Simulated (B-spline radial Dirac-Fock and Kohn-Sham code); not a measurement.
# Ionisation of each subshell: Al³⁺

System: Al³⁺, [He] 2s2 2p6, inside a Watson sphere of charge -3 and radius 3 Å (a model of the Madelung potential; inside it an electron's potential energy is raised by 14.4 eV); nuclear rms radius 3.061 fm (A = 27).

These are calculated numbers from a radial atomic solver; the model is Dirac-Fock (average of configuration) total-energy differences with a finite nucleus, the Breit interaction including its frequency dependence, and self-energy and vacuum-polarisation corrections. Correlation energy is missing from these numbers. Energies are counted from the vacuum level.

All terms are in eV, carry their sign (relaxation lowers the binding energy) and add up to the binding energy; ⟨r⟩ is the mean radius of the orbital in the initial state.

```
  subshell  −ε (Koopmans)  relaxation  Gaunt  retardation  self-energy  vacuum polarisation  binding energy  ⟨r⟩ (bohr)
    K (1s)         1616.3      -21.65  -0.83         0.03        -0.34                 0.02          1593.5       0.120
   L1 (2s)          153.5       -2.56  -0.03         0.00        -0.02                 0.00           150.9       0.618
L2 (2p1/2)          107.6       -3.15  -0.05         0.01         0.00                 0.00           104.4       0.594
L3 (2p3/2)          107.1       -3.12  -0.03         0.01         0.00                 0.00           104.0       0.596
```

For the deepest level, K (1s), the Breit terms make up -0.050 % of the binding energy, QED -0.020 % and orbital relaxation -1.359 %.

Spin-orbit splittings: 2p 0.42 eV.
